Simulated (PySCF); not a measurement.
Name the molecule from its bond curve

A diatomic of charge 0 contains Pa. Its doublet curve at PBE0 in a double-zeta basis (spin-free X2C with a Gaussian nucleus, PySCF), in eV from the separated fragments:

(R (Å), E (eV)): (1.628, -7.776), (1.700, -8.458), (1.755, -8.701), (1.809, -8.767), (1.863, -8.694), (1.936, -8.434), (2.026, -7.926), (2.135, -7.157)

The fit gives ωe = 932 cm⁻¹ and the rotational constant Bₑ = 0.3457 cm⁻¹.

Task: Which atom is the partner?

Result: The minimum lies at 1.806 Å, so the reduced mass is 16.8576 u Å² cm⁻¹/(Bₑ·Re²) = 14.95 u. With Pa at 231.04 u the partner weighs about 16.0 u: O. The molecule is PaO.

Spin–orbit coupling is left out, which matters for elements this heavy, above all for dissociation energies. The state is the lowest single determinant that the PBE0 search found; with open d or f shells the true ground state can be another one.
